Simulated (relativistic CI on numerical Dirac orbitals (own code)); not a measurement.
Calculated levels, Hs⁶⁷⁺

These numbers are calculated, not measured: Dirac-Coulomb-Breit CI, orbitals from a KLI potential per configuration, model QED (radiative potential, 1s self-energy scaled to tabulated hydrogen-like ionisation energies), unscaled Slater integrals (own radial code, finite nucleus).

Configuration list (outside the closed core [Ar] 3d10): 4s2 4p6 4d5, 4s2 4p6 4d4 4f, 4s2 4p5 4d6, 4s2 4p5 4d5 4f, 4s 4p6 4d6, 4s 4p6 4d5 4f, 4s2 4p6 4d3 4f 5s, 4s2 4p6 4d4 5s, 4s2 4p6 4d4 5p, 4s2 4p6 4d4 5d, 4s2 4p5 4d5 5s, 4s2 4p6 4d4 5f, 4s2 4p6 4d3 5s 5p, 4s2 4p6 4d4 5g, 4s 4p6 4d4 4f 5s, 4p6 4d6 4f, 4s2 4p6 4d4 6s, 4p6 4d7, 4p5 4d8, 4p5 4d7 4f, 4s2 4p6 4d3 5s2, 4s2 4p6 4d2 4f 5s2, 4s2 4p5 4d3 4f 5s2, 4s 4p6 4d3 4f 5s2. Double excitations out of closed p, d and f shells are left out; levels of such configurations are missing from the list, as are those of other unlisted configurations, and high levels can miss mixing partners. These lack a partner that the ground configuration has and come out too high: 4s2 4p5 4d5 5s.

The lowest level is 4s2 4p6 4d5 2D_5/2, with 28 % of that term; Hund's rules for 4s2 4p6 4d5 give 6S with J = 5/2, of which the calculation keeps J, while another term leads.

| No. | Configuration | Term | J | E (Ry) | % | Landé g | Lifetime (s) | jj configuration (%) |
| --- | --- | --- | --- | --- | --- | --- | --- | --- |
| 1 | 4s2 4p6 4d5 | 2D | 5/2 | 0.0000 | 28 | 1.215 |  | 4d5/2 (99) |
| 2 | 4s2 4p6 4d5 | 6S | 5/2 | 8.8629 | 28 | 1.309 | 3.87e-08 | 4d3/2^3 4d5/2^2 (99) |
| 3 | 4s2 4p6 4d5 | 4G | 7/2 | 9.4234 | 28 | 1.168 | 9.01e-08 | 4d3/2^3 4d5/2^2 (99) |
| 4 | 4s2 4p6 4d5 | 2H | 11/2 | 9.4945 | 47 | 1.085 |  | 4d3/2^3 4d5/2^2 (99) |
| 5 | 4s2 4p6 4d5 | 4D | 3/2 | 9.5499 | 37 | 1.104 | 4.48e-08 | 4d3/2^3 4d5/2^2 (99) |
| 6 | 4s2 4p6 4d5 | 2G | 9/2 | 9.7936 | 38 | 1.123 | 4.60e-05 | 4d3/2^3 4d5/2^2 (99) |
| 7 | 4s2 4p6 4d5 | 2D | 5/2 | 10.0359 | 42 | 1.116 | 3.53e-06 | 4d3/2^3 4d5/2^2 (99) |
| 8 | 4s2 4p6 4d5 | 2F | 7/2 | 10.2129 | 39 | 1.050 | 2.20e-06 | 4d3/2^3 4d5/2^2 (99) |
| 9 | 4s2 4p6 4d5 | 2S | 1/2 | 10.3163 | 38 | 1.679 | 1.27e-05 | 4d3/2^3 4d5/2^2 (98) |
| 10 | 4s2 4p6 4d5 | 2D | 3/2 | 11.3040 | 68 | 0.808 | 7.20e-07 | 4d3/2^3 4d5/2^2 (99) |
| 11 | 4s2 4p6 4d5 | 6S | 5/2 | 18.2293 | 40 | 1.347 | 2.16e-08 | 4d3/2^2 4d5/2^3 (99) |
| 12 | 4s2 4p6 4d5 | 4D | 7/2 | 18.6978 | 52 | 1.206 | 3.64e-08 | 4d3/2^2 4d5/2^3 (99) |
| 13 | 4s2 4p6 4d5 | 4G | 11/2 | 18.7157 | 51 | 1.092 | 5.45e-08 | 4d3/2^2 4d5/2^3 (99) |
| 14 | 4s2 4p6 4d5 | 4G | 9/2 | 18.8203 | 66 | 1.140 | 5.44e-08 | 4d3/2^2 4d5/2^3 (99) |
| 15 | 4s2 4p6 4d5 | 2I | 13/2 | 18.9907 | 99 | 1.065 | 2.82e-07 | 4d3/2^2 4d5/2^3 (99) |
| 16 | 4s2 4p6 4d5 | 4D | 1/2 | 19.0966 | 79 | 0.397 | 2.89e-08 | 4d3/2^2 4d5/2^3 (99) |
| 17 | 4s2 4p6 4d5 | 2F | 5/2 | 19.2195 | 42 | 1.015 | 4.04e-08 | 4d3/2^2 4d5/2^3 (99) |
| 18 | 4s2 4p6 4d5 | 4P | 3/2 | 19.2319 | 54 | 1.153 | 2.36e-08 | 4d3/2^2 4d5/2^3 (99) |
| 19 | 4s2 4p6 4d5 | 2H | 9/2 | 19.5332 | 52 | 1.099 | 3.83e-08 | 4d3/2^2 4d5/2^3 (99) |
| 20 | 4s2 4p6 4d5 | 2G | 7/2 | 19.6219 | 61 | 0.980 | 1.15e-07 | 4d3/2^2 4d5/2^3 (99) |
| 21 | 4s2 4p6 4d5 | 2D | 3/2 | 19.7194 | 80 | 0.865 | 8.95e-08 | 4d3/2^2 4d5/2^3 (98) |
| 22 | 4s2 4p6 4d5 | 4F | 5/2 | 19.7623 | 66 | 1.050 | 3.38e-08 | 4d3/2^2 4d5/2^3 (99) |
| 23 | 4s2 4p6 4d5 | 4P | 1/2 | 20.1122 | 52 | 1.731 | 5.08e-08 | 4d3/2^2 4d5/2^3 (98) |
| 24 | 4s2 4p6 4d5 | 2G | 7/2 | 20.1235 | 49 | 1.024 | 7.33e-08 | 4d3/2^2 4d5/2^3 (99) |
| 25 | 4s2 4p6 4d5 | 2G | 9/2 | 20.5428 | 81 | 1.099 | 1.38e-07 | 4d3/2^2 4d5/2^3 (99) |
| 26 | 4s2 4p6 4d5 | 2P | 3/2 | 21.2974 | 74 | 1.175 | 1.33e-07 | 4d3/2^2 4d5/2^3 (99) |
| 27 | 4s2 4p6 4d5 | 2D | 5/2 | 21.5880 | 83 | 1.174 | 8.89e-08 | 4d3/2^2 4d5/2^3 (99) |
| 28 | 4s2 4p6 4d4 4f | 4G° | 5/2 | 25.6639 | 29 | 0.835 | 7.22e-11 | 4d3/2^4 4f5/2 (99) |
| 29 | 4s2 4p6 4d5 | 4P | 5/2 | 28.2467 | 32 | 1.269 | 1.57e-08 | 4d3/2 4d5/2^4 (99) |
| 30 | 4s2 4p6 4d5 | 2F | 7/2 | 28.7497 | 28 | 1.176 | 2.24e-08 | 4d3/2 4d5/2^4 (99) |
| 31 | 4s2 4p6 4d5 | 2H | 11/2 | 28.8270 | 52 | 1.074 | 2.99e-08 | 4d3/2 4d5/2^4 (99) |
| 32 | 4s2 4p6 4d5 | 4D | 3/2 | 28.9076 | 34 | 1.040 | 1.81e-08 | 4d3/2 4d5/2^4 (99) |
| 33 | 4s2 4p6 4d5 | 2G | 9/2 | 29.1562 | 46 | 1.116 | 3.14e-08 | 4d3/2 4d5/2^4 (99) |
| 34 | 4s2 4p6 4d4 4f | 2F° | 7/2 | 29.3270 | 18 | 1.149 | 4.17e-12 | 4d3/2^4 4f7/2 (89) |
| 35 | 4s2 4p6 4d5 | 2D | 5/2 | 29.4144 | 52 | 1.107 | 2.97e-08 | 4d3/2 4d5/2^4 (99) |
| 36 | 4s2 4p6 4d5 | 2G | 7/2 | 29.5778 | 45 | 1.028 | 3.10e-08 | 4d3/2 4d5/2^4 (99) |
| 37 | 4s2 4p6 4d5 | 2S | 1/2 | 29.8442 | 40 | 1.484 | 3.10e-08 | 4d3/2 4d5/2^4 (98) |
| 38 | 4s2 4p6 4d5 | 2D | 3/2 | 30.7953 | 72 | 0.836 | 2.69e-08 | 4d3/2 4d5/2^4 (99) |
| 39 | 4s2 4p5 4d6 | 4G° | 11/2 | 31.5625 | 44 | 1.248 | 3.12e-11 | 4p3/2^3 4d5/2^2 (98) |
| 40 | 4s2 4p5 4d6 | 2D° | 5/2 | 31.9515 | 32 | 1.228 | 2.83e-11 | 4p3/2^3 4d5/2^2 (98) |
| 41 | 4s2 4p5 4d6 | 4F° | 9/2 | 32.1699 | 38 | 1.230 | 2.81e-11 | 4p3/2^3 4d5/2^2 (98) |
| 42 | 4s2 4p5 4d6 | 4D° | 7/2 | 32.2802 | 32 | 1.237 | 2.77e-12 | 4p3/2^3 4d5/2^2 (86) |
| 43 | 4s2 4p5 4d6 | 2P° | 1/2 | 32.6813 | 42 | 1.100 | 2.90e-11 | 4p3/2^3 4d5/2^2 (97) |
| 44 | 4s2 4p5 4d6 | 2D° | 5/2 | 33.2330 | 18 | 1.164 | 1.40e-12 | 4p3/2^3 4d5/2^2 (62) |
| 45 | 4s2 4p5 4d6 | 4D° | 7/2 | 33.2477 | 28 | 1.201 | 3.10e-12 | 4p3/2^3 4d5/2^2 (87) |

Energies count from the lowest computed level; ° marks odd parity; lifetimes are radiative, by E1, M1, E2, M2, E3 decay to levels of this space only; some are left blank where a channel outside the calculation adds to the decay or the decay crosses a small, uncertain gap. Filled j subshells are mostly left out of the jj labels.

The mean weight of the leading LS term, summed over parents, in these 45 levels is 48 %, and that of the leading jj configuration (from the same eigenvectors) 97 %, so jj coupling describes them better and the LS labels are nominal.

At this charge energies of transitions that change n are usually good to better than 1 %, and those within a shell (Δn = 0) to a few per cent.

LS names give the leading component of a level, which can be under half, so a name can repeat, a term be missing and a line seem to break the LS rules.

Cost: the calculation behind this needed 8.4 s of wall time on one thread of AMD EPYC 9R45 (Zen 5). The host was shared with other jobs, which can slow a run.
